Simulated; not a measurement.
Start from `F[Si]1(Cl)CO[SiH2]1` and change one atom or group to get `N[Si]1(F)CO[SiH2]1`.

PBE0-D4/def2-TZVP geometries, multiplicity 1. Each molecule was computed in one conformer, which needn't be the lowest.

| property | `F[Si]1(Cl)CO[SiH2]1` |
| --- | --- |
| LUMO energy (PBE/def2-TZVPP) / eV | -1.62 |
| HOMO–LUMO gap (B3LYP/def2-TZVPP) / eV | 6.82 |
| HOMO energy (PBE0/def2-TZVPP) / eV | -7.96 |
| LUMO energy (ωB97M-V/def2-TZVPP) / eV | 0.97 |
| HOMO–LUMO gap (PBE0/def2-TZVPP) / eV | 7.19 |
| LUMO energy (PBE0/def2-TZVPP) / eV | -0.76 |

What does the change do to each property? (Estimate.)

The program gave:
```json
{"property": "LUMO energy (PBE/def2-TZVPP) / eV", "`N[Si]1(F)CO[SiH2]1`": "-1.20", "shift": "0.42"}
{"property": "HOMO–LUMO gap (B3LYP/def2-TZVPP) / eV", "`N[Si]1(F)CO[SiH2]1`": "6.88", "shift": "0.06"}
{"property": "HOMO energy (PBE0/def2-TZVPP) / eV", "`N[Si]1(F)CO[SiH2]1`": "-7.60", "shift": "0.36"}
{"property": "LUMO energy (ωB97M-V/def2-TZVPP) / eV", "`N[Si]1(F)CO[SiH2]1`": "1.32", "shift": "0.35"}
{"property": "HOMO–LUMO gap (PBE0/def2-TZVPP) / eV", "`N[Si]1(F)CO[SiH2]1`": "7.26", "shift": "0.07"}
{"property": "LUMO energy (PBE0/def2-TZVPP) / eV", "`N[Si]1(F)CO[SiH2]1`": "-0.34", "shift": "0.42"}
```

With PBE0 the HOMO rises by 0.36 eV and the LUMO rises by 0.42 eV, so the gap widens by about 0.06 eV. PBE moves the HOMO by 0.37 eV and ωB97M-V by 0.33 eV.

B3LYP here is the variant with VWN-RPA as its local correlation; programs differ in this.

Positive LUMOs are unbound, so they and the gaps depend on the basis.

Wall-clock times of runs on species here (10 to 12 atoms): PBE0-D4/def2-TZVPP single point (2 runs), 3.3 to 7.5 s each on 2 to 4 threads, plus one NVIDIA H100 GPU for one of the runs; PBE0-D4/def2-TZVP vibrational analysis, 4.4 min on 4 threads. The processor was AMD EPYC 7R13 (where recorded). Some hosts and some GPUs were shared with other jobs. The program was a development build.
